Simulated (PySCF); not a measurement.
Spin–spin coupling constants

Molfile (atoms numbered from 1):
```
C12H9ClSe
     RDKit          3D

 23 24  0  0  0  0  0  0  0  0999 V2000
    4.8175    0.8587   -0.0028 Cl  0  0  0  0  0  0  0  0  0  0  0  0
    3.3800   -0.1067    0.0143 C   0  0  0  0  0  0  0  0  0  0  0  0
    2.2905    0.2924    0.7904 C   0  0  0  0  0  0  0  0  0  0  0  0
    1.1394   -0.4869    0.8087 C   0  0  0  0  0  0  0  0  0  0  0  0
    1.0608   -1.6512    0.0362 C   0  0  0  0  0  0  0  0  0  0  0  0
   -0.4804   -2.7777    0.0743 Se  0  0  0  0  0  2  0  0  0  0  0  0
   -1.8443   -1.4402   -0.0023 C   0  0  0  0  0  0  0  0  0  0  0  0
   -1.7649   -0.3616   -0.8903 C   0  0  0  0  0  0  0  0  0  0  0  0
   -2.7988    0.5690   -0.9442 C   0  0  0  0  0  0  0  0  0  0  0  0
   -3.9267    0.4192   -0.1358 C   0  0  0  0  0  0  0  0  0  0  0  0
   -4.0104   -0.6626    0.7382 C   0  0  0  0  0  0  0  0  0  0  0  0
   -2.9684   -1.5866    0.8152 C   0  0  0  0  0  0  0  0  0  0  0  0
    2.1552   -2.0344   -0.7439 C   0  0  0  0  0  0  0  0  0  0  0  0
    3.3204   -1.2707   -0.7488 C   0  0  0  0  0  0  0  0  0  0  0  0
    2.3551    1.2050    1.3853 H   0  0  0  0  0  0  0  0  0  0  0  0
    0.2915   -0.1833    1.4267 H   0  0  0  0  0  0  0  0  0  0  0  0
   -0.8912   -0.2508   -1.5363 H   0  0  0  0  0  0  0  0  0  0  0  0
   -2.7276    1.4131   -1.6346 H   0  0  0  0  0  0  0  0  0  0  0  0
   -4.7389    1.1478   -0.1872 H   0  0  0  0  0  0  0  0  0  0  0  0
   -4.8871   -0.7842    1.3790 H   0  0  0  0  0  0  0  0  0  0  0  0
   -3.0229   -2.4187    1.5212 H   0  0  0  0  0  0  0  0  0  0  0  0
    2.0961   -2.9323   -1.3639 H   0  0  0  0  0  0  0  0  0  0  0  0
    4.1778   -1.5658   -1.3557 H   0  0  0  0  0  0  0  0  0  0  0  0
  1  2  1  0
  2  3  1  0
  3  4  2  0
  4  5  1  0
  5  6  1  0
  6  7  1  0
  7  8  2  0
  8  9  1  0
  9 10  2  0
 10 11  1  0
 11 12  2  0
  5 13  2  0
 13 14  1  0
 14  2  2  0
 12  7  1  0
  3 15  1  0
  4 16  1  0
  8 17  1  0
  9 18  1  0
 10 19  1  0
 11 20  1  0
 12 21  1  0
 13 22  1  0
 14 23  1  0
M  END
```

Method: B3LYP/pcJ-1 (pcSseg-1 on Se) (without the spin–dipole term)//PBE0-D3(BJ)/def2-SVP, PySCF 2.14.0 with density-fitted response routines; isolated molecule, single conformer, non-relativistic. Couplings are averaged over pairs made equivalent by symmetry, fast rotation or ring inversion, so a value needn't be that of the named pair in this geometry, while other rotamers aren't included; one pair stands for each set, and the list holds a selection of those of at least 1.5 Hz over up to four bonds, among pairs with at least one H atom (others weren't computed).

Isotopes: 13C, 1H.

| pair | bonds | J (Hz) |
| --- | --- | --- |
| C3, H15 | 1 | 173.6 |
| C4, H16 | 1 | 173.1 |
| C8, H17 | 1 | ? |
| C9, H18 | 1 | ? |
| C10, H19 | 1 | 168.2 |
| C2, H15 | 2 | ? |
| C3, H16 | 2 | 1.9 |
| C8, H18 | 2 | 2.2 |
| C9, H19 | 2 | ? |
| C10, H18 | 2 | 1.6 |
| C2, H16 | 3 | 11.5 |
| C3, H23 | 3 | ? |
| C4, H22 | 3 | 7.5 |
| C5, H15 | 3 | 9.6 |
| C7, H18 | 3 | ? |
| C8, H19 | 3 | 8.3 |
| C8, H21 | 3 | 6.7 |
| C9, H20 | 3 | 8.4 |
| C10, H17 | 3 | 8.0 |
| H15, H16 | 3 | 9.7 |
| H17, H18 | 3 | ? |
| H18, H19 | 3 | 8.3 |
| C7, H19 | 4 | -1.7 |
| H15, H23 | 4 | 2.3 |
| H16, H22 | 4 | ? |
| H17, H21 | 4 | 1.6 |

Estimate the withheld couplings, with signs.

Results:


- 1J(C8,H17) = 171.2 Hz (bond length 1.092 Å, sp2 carbon)
- 1J(C9,H18) = 167.6 Hz (bond length 1.093 Å, sp2 carbon)
- 2J(C2,H15) = -3.3 Hz (angle at C3 120°)
- 2J(C9,H19) = 1.9 Hz (angle at C10 120°)
- 3J(C3,H23) = 5.7 Hz (dihedral angle 180°)
- 3J(C7,H18) = 9.8 Hz (dihedral angle 180°)
- 3J(H17,H18) = 9.0 Hz (dihedral angle 0°)
- 4J(H16,H22) = 1.9 Hz

Relativistic effects of the heavier atoms present are left out.

Time and hardware: the PySCF run behind this (23 atoms in its input) took 2.4 min on 2 threads of Intel Xeon Platinum 8581C, with a peak memory of 4.3 GiB. The host was shared with other jobs, which can slow a run.
